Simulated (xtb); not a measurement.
xtb input (GFN2-xTB):

```bash
xtb mol.xyz --gfn 2 --ohess tight --chrg -1 --uhf 0
```
mol.xyz:
```
13

C     -1.61206279    -1.06859795    -0.11001041
C     -0.68195774    -0.25182307     0.81111957
B      0.53103904     0.47681761     0.00812853
N      0.70206664     1.82223228    -0.11948573
N      1.44695095    -0.48530619    -0.66770702
H     -2.10959364    -0.42995055    -0.83967058
H     -1.04677341    -1.84370722    -0.62135931
H     -2.46951389    -1.60207881     0.49231236
H     -1.27060346     0.45601750     1.33107728
H     -0.28780331    -0.95747319     1.57611795
H     -0.05059137     2.33114442     0.36456007
H      1.57875104    -1.38314022    -0.20835906
H      2.28008756    -0.02340633    -1.01825962
```

Output:

```
           -------------------------------------------------
          |                Calculation Setup                |
           -------------------------------------------------

           -------------------------------------------------
          |                 G F N 2 - x T B                 |
           -------------------------------------------------

        Reference                      10.1021/acs.jctc.8b01176
      * Hamiltonian:
        H0-scaling (s, p, d)           1.850000    2.230000    2.230000
        zeta-weighting                 0.500000
      * Dispersion:
        s8                             2.700000
        a1                             0.520000
        a2                             5.000000
        s9                             5.000000
      * Repulsion:
        kExp                           1.500000    1.000000
        rExp                           1.000000
      * Coulomb:
        alpha                          2.000000
        third order                    shell-resolved
        anisotropic                    true
        a3                             3.000000
        a5                             4.000000
        cn-shift                       1.200000
        cn-exp                         4.000000
        max-rad                        5.000000

          ...................................................
          :                      SETUP                      :
          :.................................................:
          :  # basis functions                  28          :
          :  # atomic orbitals                  28          :
          :  # shells                           18          :
          :  # electrons                        30          :
          :  max. iterations                   250          :
          :  Hamiltonian                  GFN2-xTB          :
          :  restarted?                      false          :
          :  GBSA solvation                  false          :
          :  PC potential                    false          :
          :  electronic temp.          300.0000000     K    :
          :  accuracy                    1.0000000          :
          :  -> integral cutoff          0.2500000E+02      :
          :  -> integral neglect         0.1000000E-07      :
          :  -> SCF convergence          0.1000000E-05 Eh   :
          :  -> wf. convergence          0.1000000E-03 e    :
          :  Broyden damping             0.4000000          :
          :  net charge                         -1          :
          :  unpaired electrons                  0          :
          ...................................................

 iter      E             dE          RMSdq      gap      omega  full diag
   1    -15.5530651 -0.155531E+02  0.583E+00    7.61       0.0  T
   2    -15.6937250 -0.140660E+00  0.480E+00    4.56       1.0  T
   3    -15.7676371 -0.739122E-01  0.242E+00    5.93       1.0  T
   4    -15.7713035 -0.366637E-02  0.973E-01    5.07       1.0  T
   5    -15.7865253 -0.152218E-01  0.231E-01    5.49       1.0  T
   6    -15.7862982  0.227089E-03  0.141E-01    5.54       1.0  T
[...]

 * 4 distinct bonds (by element types)

   Z      Z             #   av. dist./Å        max./Å        min./Å
   1 H    6 C           5     1.0960714     1.1011509     1.0892315
   6 C    6 C           1     1.5255742     1.5255742     1.5255742
   1 H    7 N           2     1.0130753     1.0141170     1.0120335
   5 B    7 N           2     1.4288717     1.5044289     1.3533144

           -------------------------------------------------
          |               Frequency Printout                |
           -------------------------------------------------
 projected vibrational frequencies (cm⁻¹)
eigval :       -0.00    -0.00     0.00     0.00     0.00     0.00
eigval :       52.90   179.71   201.43   262.03   334.32   365.66
eigval :      482.61   628.40   690.21   715.64   747.22   889.83
eigval :      917.44   970.88  1001.62  1062.12  1114.91  1261.27
eigval :     1283.56  1394.30  1501.54  1517.22  1523.27  1529.94
eigval :     1590.06  2836.62  2846.00  2887.88  2987.89  3005.64
eigval :     3235.54  3372.76  3427.32
 reduced masses (amu)
   1: 10.17   2: 10.12   3: 11.12   4: 11.54   5: 11.19   6: 10.98   7:  8.59   8:  8.58
   9:  3.13  10:  1.88  11:  8.20  12:  9.53  13:  7.83  14:  9.14  15:  5.49  16:  5.15
  17:  3.28  18:  5.67  19:  4.32  20:  3.02  21:  3.00  22: 10.11  23:  7.24  24:  3.52
  25:  4.47  26:  2.97  27: 10.48  28:  1.67  29:  1.68  30:  1.97  31:  2.70  32:  1.76
  33:  1.84  34:  1.56  35:  1.82  36:  1.53  37:  1.88  38:  1.66  39:  1.95
 IR intensities (km·mol⁻¹)
   1:  3.47   2:  4.16   3: 14.47   4: 12.54   5: 13.92   6:  5.58   7:  2.21   8:  2.52
   9:  3.06  10: 37.75  11:  4.89  12:  4.67  13: 36.82  14: 91.45  15:113.43  16: 97.82
  17: 21.13  18: 39.20  19: 24.20  20:  8.68  21: 21.15  22: 12.10  23:267.09  24:  6.83
  25:  1.98  26: 15.30  27:387.78  28: 11.77  29:  8.98  30:  5.31  31: 32.23  32:169.08
Molecule has no symmetry elements
It seems to be the C1 point group
  33:254.22  34:167.17  35: 95.30  36: 61.02  37:298.03  38: 84.38  39: 76.60
 Raman intensities (Ä⁴*amu⁻¹)
   1:  0.00   2:  0.00   3:  0.00   4:  0.00   5:  0.00   6:  0.00   7:  0.00   8:  0.00
   9:  0.00  10:  0.00  11:  0.00  12:  0.00  13:  0.00  14:  0.00  15:  0.00  16:  0.00
  17:  0.00  18:  0.00  19:  0.00  20:  0.00  21:  0.00  22:  0.00  23:  0.00  24:  0.00
  25:  0.00  26:  0.00  27:  0.00  28:  0.00  29:  0.00  30:  0.00  31:  0.00  32:  0.00
  33:  0.00  34:  0.00  35:  0.00  36:  0.00  37:  0.00  38:  0.00  39:  0.00
 output can be read by thermo (or use thermo option).
 writing <g98.out> molden fake output.
 recommended (thermochemical) frequency scaling factor: 1.0
           -------------------------------------------------
          |             Thermodynamic Functions             |
           -------------------------------------------------

c1  symmetry found (for desy threshold:  0.10E+00) used in thermo

          ...................................................
          :                      SETUP                      :
          :.................................................:
          :  # frequencies                          33      :
          :  # imaginary freq.                       0      :
          :  linear?                             false      :
          :  only rotor calc.                    false      :
          :  symmetry                               c1      :
          :  rotational number                       1      :
          :  scaling factor                  1.0000000      :
          :  rotor cutoff                   50.0000000 cm⁻¹ :
          :  imag. cutoff                  -20.0000000 cm⁻¹ :
          :.................................................:

    mode    ω/cm⁻¹     T·S(HO)/kcal·mol⁻¹    T·S(FR)/kcal·mol⁻¹   T·S(vib)
   ------------------------------------------------------------------------
       1     52.90    -1.40304 ( 55.62%)    -1.03913 ( 44.38%)    -1.24153
       2    179.71    -0.69510 ( 99.40%)    -0.67735 (  0.60%)    -0.69500
       3    201.43    -0.63207 ( 99.62%)    -0.64358 (  0.38%)    -0.63212
       4    262.03    -0.49141 ( 99.87%)    -0.56570 (  0.13%)    -0.49151
   ------------------------------------------------------------------------

   temp. (K)  partition function   enthalpy   heat capacity  entropy
                                   cal/mol     cal/K/mol   cal/K/mol   J/K/mol
 298.15  VIB   35.3                 2613.885     17.906     15.306
         ROT  0.105E+06              888.752      2.981     25.953
         INT  0.369E+07             3502.637     20.887     41.258
         TR   0.578E+27             1481.254      4.968     38.676
         TOT                        4983.8908    25.8552    79.9342   334.4448

       T/K    H(0)-H(T)+PV         H(T)/Eh          T*S/Eh         G(T)/Eh
   ------------------------------------------------------------------------
    298.15    0.794234E-02    0.114601E+00    0.379793E-01    0.766217E-01
   ------------------------------------------------------------------------

         :::::::::::::::::::::::::::::::::::::::::::::::::::::
         ::                  THERMODYNAMIC                  ::
         :::::::::::::::::::::::::::::::::::::::::::::::::::::
         :: total free energy         -15.527710090886 Eh   ::
         ::.................................................::
         :: total energy              -15.604331808014 Eh   ::
         :: zero point energy           0.106658709311 Eh   ::
         :: G(RRHO) w/o ZPVE           -0.030036992183 Eh   ::
         :: G(RRHO) contrib.            0.076621717128 Eh   ::
         :::::::::::::::::::::::::::::::::::::::::::::::::::::

optimized geometry written to: xtbopt.xyz

           -------------------------------------------------
          | TOTAL ENERGY              -15.604331808014 Eh   |
          | TOTAL ENTHALPY            -15.489730763163 Eh   |
          | TOTAL FREE ENERGY         -15.527710090886 Eh   |
          | GRADIENT NORM               0.000301143443 Eh/α |
          | HOMO-LUMO GAP               5.501397169906 eV   |
Note: The following floating-point exceptions are signalling: IEEE_UNDERFLOW_FLAG IEEE_DENORMAL
normal termination of xtb
           -------------------------------------------------

------------------------------------------------------------------------
------------------------------------------------------------------------
 total:
 SCF:
 ANC optimizer:
 analytical hessian:
```
